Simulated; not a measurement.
# A barrier at the coupled-cluster level

Start structure (C$_{2}$H$_{10}$AlN, closed shell), relaxed at PBE0-D4/def2-TZVP:

| atom | x (Å) | y (Å) | z (Å) |
| --- | --- | --- | --- |
| Al1 | -0.4444 | -0.6954 | 1.0593 |
| C2 | -1.2582 | 1.1050 | 1.0649 |
| H3 | -1.2412 | -1.8742 | 0.3060 |
| H4 | 0.4222 | -1.1203 | 2.3471 |
| H5 | 1.7674 | 0.1764 | 0.0958 |
| N6 | 1.1017 | -0.4935 | -0.2775 |
| C7 | 0.6885 | -0.1080 | -1.6345 |
| H8 | -2.0337 | 1.1689 | 1.8360 |
| H9 | -1.7433 | 1.3638 | 0.1179 |
| H10 | -0.5340 | 1.8954 | 1.2942 |
| H11 | 1.5808 | -1.3889 | -0.2959 |
| H12 | 0.2106 | 0.8698 | -1.5920 |
| H13 | -0.0459 | -0.8299 | -1.9912 |
| H14 | 1.5295 | -0.0691 | -2.3301 |

The step: CH₅Al ([CH3][AlH2]) + CH₅N ([CH3][NH2]) → CH₆AlN ([CH3][NH][AlH2]) + CH₄; bonds formed: C2–H5; dative contacts that become bonds: Al1–N6; bonds broken: Al1–C2, H5–N6. Computed with an electronic-structure code (basis: def2-TZVPP and def2-QZVPP); correlated methods freeze the cores. Extrapolation: Hartree–Fock as exp(−7.88 √X), correlation as X^−2.97. Energies below are by CCSD(T) at an estimated basis limit (MP2 extrapolated from triple and quadruple zeta, plus CCSD(T) − MP2 in triple zeta).

Question: What are the electronic barrier and the energy of the step, from the start structure to the end structure? (To be estimated.)

Answer: Computed: Barrier 149.9 kJ/mol; step energy 19.5 kJ/mol (uphill); reverse barrier, their difference, 130.5 kJ/mol. Barrier and step energy count from the start structure, the reverse barrier from the end structure.

The saddle point: One imaginary mode of 1426i cm⁻¹.
```
  pair  start (Å)  saddle (Å)  end (Å)
Al1–N6       2.05        1.91     1.77
 C2–H5       3.31        1.41     1.09
Al1–C2       1.98        2.18     3.21
 H5–N6       1.02        1.37     3.04
```

Zero-point energy (harmonic, PBE0-D4): ZPE is 306.9 kJ/mol at the start and 291.6 kJ/mol at the saddle, so the barrier goes from 149.9 to 134.6 kJ/mol.

No T1 diagnostic of these runs exceeds 0.012.

The step is the kind of exchange with an N–H group that builds nitride films in atomic layer and chemical vapour deposition.

Labels in which every atom is bracketed show which atoms are joined, not bond orders.

For scale, one of the runs: CCSD(T)/def2-TZVPP, 275 basis functions, launched by `dft run in.yaml --threads 4 --pin off --events-out ev --progress --plain --max-ram 9574MiB`. The run took 2.6 min on 4 CPU threads of an Arm Neoverse V2 (shared host), with 7.4 GiB of host memory at its peak.
